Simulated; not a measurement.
Results of a calculation; reference values are marked as such.
Ds I, 110 electrons, occupied as [Rn] 5f14 6d9 7s1 (a chosen configuration; the ground configuration is not known).

Level of theory: scalar-relativistic Kohn-Sham, revPBE, spin-unpolarised, spherical densities, finite nucleus; Fermi nuclear charge, rms radius 6.05 fm (estimated from 0.836 A^(1/3) + 0.57 fm) (a radial shooting solver on a logarithmic mesh with Libxc functionals).

Energy parts (eV):
total: -1215673.42
kinetic: 1583929.98
electron-nucleus: -3217680.20
Hartree: 436040.55
exchange-correlation: -17963.76

Orbitals (lengths in bohr, moments of r in powers of bohr; r(90%) holds 90 % of the orbital's charge):
| orbital | occ. | eigenvalue (eV) | <r^4> | r(90%) | <1/r> | <r> |
|---|---|---|---|---|---|---|
| 1s | 2 | -182921.7 | 6.989e-08 | 0.0193 | 178.5 | 0.01016 |
| 2s | 2 | -36899.17 | 8.616e-06 | 0.0674 | 42.17 | 0.04262 |
| 2p | 6 | -28087.47 | 0.00001010 | 0.0700 | 30.60 | 0.04255 |
| 3s | 2 | -9832.470 | 0.0003059 | 0.164 | 15.10 | 0.1111 |
| 3p | 6 | -7474.837 | 0.0004420 | 0.180 | 11.96 | 0.1202 |
| 3d | 10 | -5985.688 | 0.0003550 | 0.171 | 10.80 | 0.1107 |
| 4s | 2 | -2772.354 | 0.005734 | 0.339 | 6.607 | 0.2371 |
| 4p | 6 | -2008.848 | 0.009132 | 0.381 | 5.424 | 0.2647 |
| 4d | 10 | -1441.854 | 0.01112 | 0.402 | 4.858 | 0.2733 |
| 4f | 14 | -907.3389 | 0.01026 | 0.396 | 4.503 | 0.2601 |
| 5s | 2 | -699.4834 | 0.08451 | 0.661 | 3.119 | 0.4699 |
| 5p | 6 | -447.1553 | 0.1527 | 0.767 | 2.566 | 0.5419 |
| 5d | 10 | -242.8648 | 0.2671 | 0.884 | 2.186 | 0.6136 |
| 5f | 14 | -55.6330 | 0.7522 | 1.14 | 1.730 | 0.7518 |
| 6s | 2 | -117.9388 | 1.582 | 1.37 | 1.396 | 0.9748 |
| 6p | 6 | -52.6007 | 4.244 | 1.76 | 1.066 | 1.230 |
| 6d | 9 | -5.6373 | 40.09 | 3.02 | 0.6738 | 1.941 |
| 7s | 1 | -7.8797 | 104.6 | 3.93 | 0.4790 | 2.652 |

The highest occupied level is 6d at -5.637 eV. The density falls to 0.001 e/bohr^3 at r = 4.43 bohr. The electron density at the nucleus is 3.365e+07 e/bohr^3 (large components only).

Run time: the run behind this needed 0.21 s of wall time on one thread (processor not recorded).
